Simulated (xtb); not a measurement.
The aim was a calculation of scandium atom (Sc), doublet (GFN-xTB shapes and energies of metal compounds can be far from the true ones), atoms displaced at random by about 0.06 Å a coordinate with GFN2-xTB (xtb).

Here is a job for xtb.
```
$ xtb mol.xyz --gfn 2 --chrg 0 --uhf 1 --opt --alpb waetr --json

# file mol.xyz
1

Sc    -0.03286638    -0.02190244     0.08580789
```

It wrote (shortened):

```
   ID    Z sym.   atoms
    1   21 Sc     1

           -------------------------------------------------
          |                Calculation Setup                |
           -------------------------------------------------

########################################################################
[ERROR] Program stopped due to fatal error
-2- Could not setup defaults
-1- solv_model_loadInternalParam: solvent: 'waetr' is not parametrized
########################################################################
```

**Question.** Diagnose this run.

**Answer.** The solvent name is misspelt. The program stops before any SCF cycle: `-1- solv_model_loadInternalParam: solvent: 'waetr' is not parametrized`. Mend: a solvent from the ALPB list, or none as in the mended run.
```diff
-$ xtb mol.xyz --gfn 2 --chrg 0 --uhf 1 --opt --alpb waetr --json
+$ xtb mol.xyz --gfn 2 --chrg 0 --uhf 1 --opt --json
```
The mended run converges to -0.85418 Eh.
